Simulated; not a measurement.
Reactions of `O=C(O)C[SiH2]F`.

Gas-phase electronic energies from the program, PBE0-D4/def2-TZVP geometries. CBS: MP2 limit from def2 TZ/QZ plus the TZ coupled-cluster correction, frozen cores. This one scheme is used for every species. DFT in def2-TZVPP. B3LYP here is the variant with VWN-RPA as its local correlation; programs differ in this. Elements past krypton have def2 core potentials. For Ga, Ge, Se, Sn outer-core shells are correlated without core-valence functions, which leaves a few kJ/mol of doubt a bond. Scalar relativity is left out up to krypton. Each species was taken in one conformer, which may not be the lowest.

```tsv
reaction	r2SCAN-D4 (eV)	B3LYP-D4 (eV)	PBE0-D4 (eV)
`O=C(O)C[SiH2]F` + CH₃OH → `COC[SiH2]F` + `O=CO`	0.91	0.83	0.91
`O=C(O)C[SiH2]F` + `CC(C)O[SiH](F)F` → `F[SiH2]O[SiH](F)F` + `CC(C)CC(=O)O`	-1.59	-1.60	-1.56
`O=C(O)C[SiH2]F` + `OC[SeH]` → `F[SiH2]OC[SeH]` + acetic acid	-1.13	-1.18	-1.07
`O=C(O)C[SiH2]F` + `NCF` → `FCN[SiH2]F` + acetic acid	-0.64	-0.67	-0.61
`O=C(O)C[SiH2]F` + `[CH3][SnH]([NH2])[OH]` → `[NH2][SnH]([OH])[SiH2]F` + `CCC(=O)O`	0.17	0.14	0.12
`O=C(O)C[SiH2]F` + `BC=C` → `B[SiH2]F` + `C=CCC(=O)O`	0.89	0.89	0.85
`O=C(O)C[SiH2]F` + `BNC` → `BN(C)[SiH2]F` + acetic acid	-0.53	-0.55	-0.49
`O=C(O)C[SiH2]F` + `C[O][AlH][GeH3]` → `F[SiH2][AlH][GeH3]` + `COCC(=O)O`	2.40	2.39	2.25
`O=C(O)C[SiH2]F` + `C[CH](C)[GaH2]` → `F[SiH2][GaH2]` + `CC(C)CC(=O)O`	0.02	0.02	-0.02
`O=C(O)C[SiH2]F` + `[AlH2][NH][SiH3]` → `F[SiH2][NH][AlH2]` + `O=C(O)C[SiH3]`	-0.19	-0.18	-0.19
```

(1) Give the CCSD(T)/CBS values in the same order. (Estimate.)

Largest T1 diagnostic: 0.016, for `O=CO`.

Results:

(1) The program gave: 0.94, -1.70, -1.15, -0.65, 0.25, 0.89, -0.56, 2.45, 0.07, -0.19 eV.

Wall times of runs on species here (5 to 17 atoms): PBE0-D4/def2-TZVPP single point (28 runs), 0.85 to 7 s each on 2 to 4 threads, plus one NVIDIA H100 GPU for 2 of the runs; CCSD(T)/def2-TZVPP single point (28 runs), 3.3 s to 8 min each on 2 to 4 threads, plus one NVIDIA H100 GPU for 3 of the runs. They ran on various AMD EPYC, Arm Neoverse and Intel Xeon processors (where recorded). Some hosts and some GPUs were shared, and the program was a development build.
